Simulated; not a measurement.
Lv, 116 electrons, occupied as [Rn] 5f14 6d10 7s2 7p4 (a chosen configuration; the ground configuration is not known). Method: Dirac Kohn-Sham, XLYP, spin-unpolarised, spherical densities, finite nucleus; open shells are shared between the two j in proportion to 2j + 1; Fermi nuclear charge, rms radius 6.12 fm (estimated from 0.836 A^(1/3) + 0.57 fm); computed with a radial shooting solver on a logarithmic mesh with Libxc functionals.

Unscreened Slater integrals over Kohn-Sham orbitals (eV). Large and small components are both included.

F0(7p3/2,7p3/2): 7.2773
F2(7p3/2,7p3/2): 3.8627
F0(7p3/2,7p1/2): 8.3887
G2(7p3/2,7p1/2): 3.4865
F0(7p3/2,7s1/2): 8.7480
G1(7p3/2,7s1/2): 3.3489
F0(7p3/2,6d5/2): 9.1227
F2(7p3/2,6d5/2): 2.7959
G1(7p3/2,6d5/2): 1.0451
G3(7p3/2,6d5/2): 0.86711
F0(7p1/2,7p1/2): 10.474
F0(7p1/2,7s1/2): 11.308
G1(7p1/2,7s1/2): 7.5658
F0(7p1/2,6d5/2): 12.327
G3(7p1/2,6d5/2): 2.8228
F0(7s1/2,7s1/2): 12.425
F0(7s1/2,6d5/2): 13.947
G2(7s1/2,6d5/2): 4.9102
F0(6d5/2,6d5/2): 16.874
F2(6d5/2,6d5/2): 9.0515
F4(6d5/2,6d5/2): 6.1233

Run time: the run behind this took 0.23 s on one thread (processor not recorded).
